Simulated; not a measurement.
Bond length: PBE against B3LYP (VWN5) for 8 species with O–H bonds (Å; each level at its own relaxed geometries; where no basis is named, def2-TZVP; DFT functionals carry a dispersion term only where D3 is named).

```csv
species,quantity,PBE,B3LYP (VWN5),PBE − B3LYP (VWN5)
"H6O2Si2 (SMILES O[SiH2][SiH2]O), singlet",mean O–H bond,0.969,0.961,+0.008
"[C3H11OSi]+ (SMILES C[Si](C)(C)[OH2+]), singlet",mean O–H bond,0.979,0.970,+0.008
"Al2H4O3 (SMILES [OH][Al]([OH])[O][AlH2]), singlet",mean O–H bond,0.967,0.958,+0.009
"Ga2H4O2 (SMILES [OH][GaH][O][GaH2]), singlet",mean O–H bond,0.973,0.964,+0.009
"F2H4OSi2 (SMILES O[Si@@H](F)[SiH2]F), singlet",mean O–H bond,0.970,0.961,+0.009
"CH8OSi2 (SMILES OC[SiH2][SiH3]), singlet",mean O–H bond,0.972,0.963,+0.009
"GeF3(OH), singlet",mean O–H bond,0.974,0.965,+0.009
"C2H10OSi2 (SMILES C[C@@H]([SiH3])[SiH2]O), singlet",mean O–H bond,0.969,0.960,+0.009
```

Over these rows PBE lies above B3LYP (VWN5) in 8 and below it in 0. Mean signed difference +0.009 Å (median +0.009), mean absolute 0.009 Å. Range: +0.008 (H6O2Si2 (SMILES O[SiH2][SiH2]O), singlet) to +0.009 (Al2H4O3 (SMILES [OH][Al]([OH])[O][AlH2]), singlet); nearest: H6O2Si2 (SMILES O[SiH2][SiH2]O), singlet; [C3H11OSi]+ (SMILES C[Si](C)(C)[OH2+]), singlet.

B3LYP (VWN5) is itself an approximate functional, so these are differences between two approximations. How the rows were picked: each rests on the lowest structure that B3LYP (VWN5) found for a species, here main-group singlets alone whose bonds of this kind lie within 0.06 Å of each other, and only if it has the bonds drawn (isomer and cluster sets apart). 32 such values of this class stand on points that pass the checks (modes over 15 cm⁻¹, clear bonding, no singlet with degenerate open orbitals and, where defined, T1 under 0.022 for singlets or 0.03 for open shells and <S²> within 0.1 of the pure value); species with a large T1 in CCSD(T) are not taken. For 29 of them PBE reaches like points (same bonds, angles within 12°, torsions within 30°, angle sums at three-coordinate atoms within 8°) that pass too; the other 3 are left out, so the spread may be understated. These 8, one a species, are a random draw from those not tabulated elsewhere. Differences are taken before rounding.
